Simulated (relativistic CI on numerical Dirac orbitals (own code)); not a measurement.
# Level scheme of Bh105+

Calculated at this level of theory: Dirac-Coulomb-Breit CI, KLI orbitals optimised for each configuration, model QED, unscaled Slater integrals (own radial code, finite nucleus).

CI space: 1s2, 1s 2s, 1s 2p, 1s 3s, 1s 3p, 1s 3d, 1s 4s, 1s 4p, 1s 4d, 1s 4f, 1s 5s, 1s 5p, 1s 5d, 1s 5f, 1s 5g, 1s 6s, 1s 6p, 1s 6d, 2s2. Levels of other configurations are missing.

```tsv
No.	Configuration	Term	J	E (eV)	%	Lifetime (s)	jj configuration (%)
1	1s2	1S	0	0	100		closed (100)
2	1s 2s	3S	1	137915	100	1.42e-15	1s 2s (100)
3	1s 2p	3P°	1	138012	67	1.77e-17	1s 2p1/2 (100)
4	1s 2p	3P°	0	138240	100		1s 2p1/2 (100)
5	1s 2s	1S	0	138323	100		1s 2s (100)
6	1s 2p	3P°	2	147487	100	7.76e-16	1s 2p3/2 (100)
7	1s 2p	1P°	1	147561	67	1.15e-17	1s 2p3/2 (100)
8	1s 3s	3S	1	166513	100	3.80e-16	1s 3s (100)
9	1s 3p	3P°	1	166530	67	6.20e-17	1s 3p1/2 (100)
10	1s 3p	3P°	0	166587	100	2.05e-16	1s 3p1/2 (100)
11	1s 3s	1S	0	166619	100	4.36e-16	1s 3s (100)
12	1s 3p	3P°	2	169357	100	5.11e-16	1s 3p3/2 (100)
13	1s 3d	3D	2	169361	60	9.38e-17	1s 3d3/2 (100)
14	1s 3d	3D	1	169374	100	9.88e-17	1s 3d3/2 (100)
15	1s 3p	1P°	1	169381	67	3.63e-17	1s 3p3/2 (100)
16	1s 3d	3D	3	169994	100	1.23e-16	1s 3d5/2 (100)
17	1s 3d	1D	2	170002	60	1.16e-16	1s 3d5/2 (100)
18	1s 4s	3S	1	176055	100	6.26e-16	1s 4s (100)
19	1s 4p	3P°	1	176061	67	1.48e-16	1s 4p1/2 (100)
20	1s 4p	3P°	0	176083	100	3.68e-16	1s 4p1/2 (100)
21	1s 4s	1S	0	176097	100	6.89e-16	1s 4s (100)
22	1s 4p	3P°	2	177230	100	8.18e-16	1s 4p3/2 (100)
23	1s 4d	3D	2	177232	60	2.10e-16	1s 4d3/2 (100)
24	1s 4d	3D	1	177238	100	2.23e-16	1s 4d3/2 (100)
25	1s 4p	1P°	1	177241	67	8.36e-17	1s 4p3/2 (100)
26	1s 4f	3F°	3	177502	57	5.11e-16	1s 4f5/2 (100)
27	1s 4d	3D	3	177503	100	2.83e-16	1s 4d5/2 (100)
28	1s 4f	3F°	2	177504	100	5.12e-16	1s 4f5/2 (100)
29	1s 4d	1D	2	177506	60	2.60e-16	1s 4d5/2 (100)
30	1s 4f	3F°	4	177628	100	5.51e-16	1s 4f7/2 (100)
31	1s 4f	1F°	3	177629	57	5.52e-16	1s 4f7/2 (100)
32	1s 5s	3S	1	180290	100	1.06e-15	1s 5s (100)
33	1s 5p	3P°	1	180292	67	2.92e-16	1s 5p1/2 (100)
34	1s 5p	3P°	0	180303	100	6.46e-16	1s 5p1/2 (100)
35	1s 5s	1S	0	180310	100	1.15e-15	1s 5s (100)
36	1s 5p	3P°	2	180880	100	1.35e-15	1s 5p3/2 (100)
37	1s 5d	3D	2	180881	60	3.98e-16	1s 5d3/2 (100)
38	1s 5d	3D	1	180884	100	4.25e-16	1s 5d3/2 (100)
39	1s 5p	1P°	1	180885	67	1.62e-16	1s 5p3/2 (100)
40	1s 5f	3F°	3	181019	57	9.66e-16	1s 5f5/2 (100)
41	1s 5d	3D	3	181020	100	5.41e-16	1s 5d5/2 (100)
42	1s 5f	3F°	2	181021	100	9.67e-16	1s 5f5/2 (100)
43	1s 5d	1D	2	181021	60	4.94e-16	1s 5d5/2 (100)
44	1s 5g	3G	4	181084	55	1.75e-15	1s 5g7/2 (100)
45	1s 5f	3F°	4	181084	100	1.05e-15	1s 5f7/2 (100)
46	1s 5g	3G	3	181085	100	1.75e-15	1s 5g7/2 (100)
47	1s 5f	1F°	3	181085	57	1.05e-15	1s 5f7/2 (100)
48	1s 5g	3G	5	181122	100	1.81e-15	1s 5g9/2 (100)
49	1s 5g	1G	4	181122	55	1.81e-15	1s 5g9/2 (100)
50	1s 6s	3S	1	182519	100	1.71e-15	1s 6s (100)
51	1s 6p	3P°	1	182520	67	5.07e-16	1s 6p1/2 (100)
52	1s 6p	3P°	0	182526	100	1.05e-15	1s 6p1/2 (100)
53	1s 6s	1S	0	182531	100	1.82e-15	1s 6s (100)
54	1s 6p	3P°	2	182855	100	2.12e-15	1s 6p3/2 (100)
55	1s 6d	3D	2	182856	60	6.78e-16	1s 6d3/2 (100)
56	1s 6d	3D	1	182857	100	7.26e-16	1s 6d3/2 (100)
57	1s 6p	1P°	1	182858	67	2.77e-16	1s 6p3/2 (100)
58	1s 6d	3D	3	182936	100	9.22e-16	1s 6d5/2 (100)
59	1s 6d	1D	2	182937	60	8.41e-16	1s 6d5/2 (100)
```

Energies count from the lowest computed level; ° marks odd parity; lifetimes are radiative, by E1, M1, E2, M2 decay to levels of this space only; some are left blank where a channel outside the calculation adds to the decay or the decay crosses a small, uncertain gap. Filled j subshells are mostly left out of the jj labels.

The mean weight of the leading LS term, summed over parents, in these 59 levels is 84 %, and that of the leading jj configuration (from the same eigenvectors) 100 %, so jj coupling describes them better and the LS labels are nominal.

At this charge energies of transitions that change n are usually good to better than 1 %, and those within a shell (Δn = 0) to a few per cent.

LS names give the leading component of a level, which can be under half, so a name can repeat, a term be missing and a line seem to break the LS rules.

A run of the calculation behind this took 1.6 s of wall time on one thread (processor not recorded).
